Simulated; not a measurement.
Zn+, 29 electrons, occupied as [Ar] 3d10 4s1. Calculated with a radial shooting solver on a logarithmic mesh with Libxc functionals: scalar-relativistic Kohn-Sham, r2SCAN, spin-polarised, spherical densities, finite nucleus; open shells are filled with parallel spins first; meta-GGA in the generalised Kohn-Sham scheme; Fermi nuclear charge, rms radius 3.9283 fm.

Normalised radial functions P(r) = r R(r), r in bohr:

| r | 3p down | 4p up |
|---|---|---|
| 0.001917 | 0.0013 | 0.0003 |
| 0.002196 | 0.0017 | 0.0004 |
| 0.002516 | 0.0022 | 0.0005 |
| 0.002905 | 0.0028 | 0.0006 |
| 0.003329 | 0.0036 | 0.0008 |
| 0.003813 | 0.0047 | 0.0010 |
| 0.004369 | 0.0060 | 0.0013 |
| 0.005006 | 0.0077 | 0.0017 |
| 0.005735 | 0.0100 | 0.0022 |
| 0.006623 | 0.0130 | 0.0029 |
| 0.007588 | 0.0167 | 0.0037 |
| 0.008693 | 0.0213 | 0.0047 |
| 0.00996 | 0.0273 | 0.0060 |
| 0.01141 | 0.0348 | 0.0077 |
| 0.01307 | 0.0443 | 0.0097 |
| 0.0151 | 0.0570 | 0.0125 |
| 0.0173 | 0.0720 | 0.0158 |
| 0.01982 | 0.0906 | 0.0199 |
| 0.0227 | 0.1134 | 0.0249 |
| 0.02601 | 0.1410 | 0.0310 |
| 0.0298 | 0.1742 | 0.0383 |
| 0.03414 | 0.2134 | 0.0469 |
| 0.03943 | 0.2619 | 0.0575 |
| 0.04517 | 0.3142 | 0.0690 |
| 0.05176 | 0.3721 | 0.0816 |
| 0.0593 | 0.4343 | 0.0952 |
| 0.06793 | 0.4984 | 0.1091 |
| 0.07783 | 0.5603 | 0.1225 |
| 0.08989 | 0.6175 | 0.1347 |
| 0.103 | 0.6564 | 0.1428 |
| 0.118 | 0.6721 | 0.1455 |
| 0.1352 | 0.6554 | 0.1409 |
| 0.1549 | 0.5974 | 0.1269 |
| 0.1774 | 0.4909 | 0.1021 |
| 0.2049 | 0.3216 | 0.0631 |
| 0.2348 | 0.1107 | 0.0151 |
| 0.269 | -0.1405 | -0.0412 |
| 0.3081 | -0.4157 | -0.1016 |
| 0.353 | -0.6912 | -0.1598 |
| 0.4045 | -0.9391 | -0.2083 |
| 0.4671 | -1.1415 | -0.2407 |
| 0.5351 | -1.2527 | -0.2463 |
| 0.6131 | -1.2753 | -0.2235 |
| 0.7024 | -1.2131 | -0.1714 |
| 0.8048 | -1.0824 | -0.0931 |
| 0.922 | -0.9067 | 0.0061 |
| 1.056 | -0.7126 | 0.1189 |
| 1.22 | -0.5135 | 0.2450 |
| 1.398 | -0.3501 | 0.3622 |
| 1.601 | -0.2207 | 0.4694 |
| 1.835 | -0.1276 | 0.5579 |
| 2.102 | -0.0670 | 0.6188 |
| 2.408 | -0.0316 | 0.6429 |
| 2.781 | -0.0125 | 0.6237 |
| 3.186 | -0.0045 | 0.5661 |
| 3.65 | -0.0014 | 0.4786 |
| 4.182 | -0.0003 | 0.3736 |
| 4.791 | -0.0001 | 0.2664 |
| 5.489 | 0.0000 | 0.1726 |
| 6.339 | 0.0000 | 0.1004 |
| 7.263 | 0.0000 | 0.0553 |
| 8.321 | 0.0000 | 0.0273 |
| 9.533 | 0.0000 | 0.0121 |

3p down: eigenvalue -95.643 eV, 1 radial node at r = 0.250 bohr, <r> = 0.713 bohr, 90 % of the charge inside 1.10 bohr. 4p up (empty): eigenvalue -7.914 eV, 2 radial nodes at r = 0.244, 0.915 bohr, <r> = 2.89 bohr, 90 % of the charge inside 4.33 bohr.

Time and hardware: the run behind this took 0.26 s of wall time on one thread (processor not recorded).
